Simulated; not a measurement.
Species: Fm. Configuration: [Rn] 5f12 7s2. Method: scalar-relativistic Kohn-Sham, r2SCAN, spin-polarised, spherical densities, finite nucleus; open shells are filled with parallel spins first (spin-orbit coupling, left out, can overturn this in heavy ions); meta-GGA in the generalised Kohn-Sham scheme; Fermi nuclear charge, rms radius 5.89 fm (estimated from 0.836 A^(1/3) + 0.57 fm); hard spherical wall at 8 bohr; computed with a radial shooting solver on a logarithmic mesh with Libxc functionals.

Radial electron density D(r) = 4 pi r^2 rho(r):

```
   r/bohr * D(r) (the largest magnitude, 202, reaches the edge; | marks zero)
 0.001078 |         *
 0.001255 |           *
 0.001461 |              *
 0.001715 |                *
 0.001996 |                   *
 0.002324 |                      *
 0.002705 |                         *
 0.003149 |                            *
 0.003696 |                                *
 0.004302 |                                   *
 0.005009 |                                     *
 0.005831 |                                       *
 0.006843 |                                        *
 0.007966 |                                       *
 0.009274 |                                      *
   0.0108 |                                     *
  0.01257 |                                   *
  0.01475 |                                  *
  0.01717 |                                   *
  0.01999 |                                     *
  0.02327 |                                          *
  0.02709 |                                               *
  0.03179 |                                                    *
  0.03701 |                                                      *
  0.04309 |                                                    *
  0.05016 |                                                *
  0.05839 |                                            *
  0.06852 |                                           *
  0.07977 |                                              *
  0.09287 |                                                   *
   0.1081 |                                                     *
   0.1259 |                                                 *
   0.1477 |                                        *
   0.1719 |                                  *
   0.2002 |                                  *
    0.233 |                                      *
   0.2713 |                                       *
   0.3184 |                                *
   0.3706 |                      *
   0.4315 |               *
   0.5023 |             *
   0.5848 |             *
   0.6862 |            *
   0.7989 |          *
     0.93 |       *
    1.083 |     *
    1.271 |    *
    1.479 |  *
    1.722 | *
    2.005 |*
    2.334 |*
    2.739 *
    3.188 *
    3.712 *
    4.321 *
     5.03 *
    5.903 *
    6.872 *
```

D(r) has 5 maxima, at r = 0.00718, 0.0373, 0.106, 0.257, 0.566 bohr, and minima at 0.0151, 0.0658, 0.183, 0.527 bohr, inside which lie 1.82, 10.68, 30.15, 63.67 electrons.

The run behind this needed 0.32 s of wall time on one thread (processor not recorded).
